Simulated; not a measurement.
Co(trop)3 (C₂₁H₁₅CoO₆). The state is a quintet with charge 0. Geometry r2SCAN-D4/def2-SVP; atoms count from 1.

Cartesian coordinates in Å:
```
Co 0.0012 0.0025 0.0043
O 0.8026 0.9695 -1.5540
C 0.4945 2.1981 -1.6783
C 1.0586 2.9616 -2.7299
C 0.8567 4.2911 -3.0894
C 0.0295 5.2612 -2.5121
C -0.8023 5.1093 -1.3971
C -1.0126 3.9978 -0.5860
C -0.4568 2.6964 -0.6478
O -0.7747 1.8317 0.2305
H 1.7541 2.3786 -3.3433
H 1.4309 4.6225 -3.9622
H 0.0331 6.2479 -2.9855
H -1.3732 6.0002 -1.1115
H -1.7110 4.1143 0.2496
O 1.1584 -1.6055 -0.2680
C 2.2091 -1.6759 0.4469
C 3.0537 -2.8084 0.3447
C 4.2543 -3.1007 0.9858
C 4.9785 -2.3505 1.9188
C 4.6415 -1.0968 2.4420
C 3.5300 -0.2964 2.1949
C 2.4171 -0.5064 1.3440
O 1.4856 0.3596 1.2966
H 2.6745 -3.5491 -0.3674
H 4.6994 -4.0634 0.7095
H 5.9128 -2.7924 2.2783
H 5.3563 -0.6800 3.1606
H 3.4697 0.6552 2.7339
O -1.4881 -0.7530 -1.0977
C -2.4289 -1.3283 -0.4622
C -3.5420 -1.8453 -1.1697
C -4.6632 -2.5323 -0.7127
C -5.0130 -2.9150 0.5871
C -4.2914 -2.6764 1.7623
C -3.0846 -2.0082 1.9485
C -2.2292 -1.3770 1.0120
O -1.1748 -0.7894 1.4157
H -3.4729 -1.6634 -2.2475
H -5.3750 -2.8201 -1.4950
H -5.9546 -3.4619 0.6966
H -4.7445 -3.0691 2.6798
H -2.7089 -1.9324 2.9745
```

Single mean-field runs in def2-TZVP are fitted with def2-universal-jkfit. At PBE0-D4/def2-TZVP a singlet of charge 0 lies 0.28 eV below the quintet, each at its own geometry.

(1) Estimate the Mulliken populations of the heavy atoms from the PBE0/def2-TZVP orbitals of the program.

(2) Where does the spin sit?

(3) And the Mayer bond orders between heavy atoms (over 0.3)?

Answers

(1) 
```tsv
atom	charge (e)	spin (α − β)	d electrons
Co1	0.63	3.12	7.05
O2	-0.36	0.12	–
C3	0.30	-0.02	–
C4	-0.23	0.06	–
C5	-0.05	-0.03	–
C6	-0.15	0.05	–
C7	-0.05	-0.03	–
C8	-0.23	0.06	–
C9	0.30	-0.02	–
O10	-0.36	0.12	–
O16	-0.36	0.12	–
C17	0.30	-0.02	–
C18	-0.23	0.06	–
C19	-0.05	-0.03	–
C20	-0.15	0.05	–
C21	-0.05	-0.03	–
C22	-0.23	0.06	–
C23	0.30	-0.02	–
O24	-0.36	0.12	–
O30	-0.36	0.12	–
C31	0.30	-0.02	–
C32	-0.23	0.06	–
C33	-0.05	-0.03	–
C34	-0.15	0.05	–
C35	-0.05	-0.03	–
C36	-0.23	0.06	–
C37	0.30	-0.02	–
O38	-0.36	0.12	–
```
Mulliken values depend strongly on the basis.

(2) Summed by element: Co 3.12, O 0.71, C 0.17, H -0.01, of 4 unpaired in all. Largest on single atoms: Co1 3.12, O16 0.12, O10 0.12.

(3) Co1–O2 0.55 (2.00 Å); Co1–O10 0.55 (2.00 Å); Co1–O16 0.55 (2.00 Å); Co1–O24 0.55 (2.00 Å); Co1–O30 0.55 (2.00 Å); Co1–O38 0.55 (2.00 Å); O2–C3 1.34 (1.27 Å); C3–C4 1.39 (1.42 Å); C3–C9 1.02 (1.49 Å); C4–C5 1.45 (1.39 Å); C5–C6 1.42 (1.40 Å); C6–C7 1.42 (1.40 Å); C7–C8 1.45 (1.39 Å); C8–C9 1.39 (1.42 Å); C9–O10 1.34 (1.27 Å); O16–C17 1.34 (1.27 Å); C17–C18 1.39 (1.42 Å); C17–C23 1.02 (1.49 Å); C18–C19 1.45 (1.39 Å); C19–C20 1.42 (1.40 Å); C20–C21 1.42 (1.40 Å); C21–C22 1.45 (1.39 Å); C22–C23 1.39 (1.42 Å); C23–O24 1.34 (1.27 Å); O30–C31 1.34 (1.27 Å); C31–C32 1.39 (1.42 Å); C31–C37 1.02 (1.49 Å); C32–C33 1.45 (1.39 Å); C33–C34 1.42 (1.40 Å); C34–C35 1.42 (1.40 Å); C35–C36 1.45 (1.39 Å); C36–C37 1.39 (1.42 Å); C37–O38 1.34 (1.27 Å).
